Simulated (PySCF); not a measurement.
SMILES [Si](O)(CC[SiH3])(C)O (GFN2-xTB optimised geometry):

```
19

Si     2.270     0.184     1.157
C      0.369     0.216     1.178
C     -0.245    -0.547     0.000
Si    -2.154    -0.547     0.000
C     -2.799    -1.566     1.474
O     -2.758     0.965     0.000
O     -2.758    -1.074    -1.418
H      2.732    -1.205     1.229
H      2.785     0.929     2.309
H      2.758     0.795    -0.082
H      0.019     1.250     1.156
H      0.003    -0.211     2.114
H      0.137    -1.570     0.009
H      0.111    -0.101    -0.931
H     -3.885    -1.596     1.470
H     -2.444    -2.592     1.447
H     -2.490    -1.145     2.425
H     -2.532     1.570     0.699
H     -2.673    -1.987    -1.668
```

Level of theory: PBE0/def2-SVP (PySCF).

Task: What are the frontier orbital energies and the dipole moment?

Result: HOMO-2 -8.91 eV, HOMO-1 -8.70 eV, HOMO -7.32 eV, LUMO 0.81 eV, LUMO+1 1.43 eV; dipole moment 2.00 D.

On the same geometry PySCF 2.14.0 with PBE/def2-SVP gives HOMO-2 -7.17 eV, HOMO-1 -7.03 eV, HOMO -5.95 eV, LUMO -0.02 eV, LUMO+1 0.52 eV; dipole moment 1.78 D.

Meta-Löwdin charges at PBE0/def2-SVP: Si1 0.48, C2 -0.39, C3 -0.45, Si4 1.26, C5 -0.59, O6 -0.71, O7 -0.71, H8 -0.10, H9 -0.10, H10 -0.10, H11 0.10, H12 0.10, H13 0.10, H14 0.11, H15 0.12, H16 0.11, H17 0.11, H18 0.33, H19 0.33.
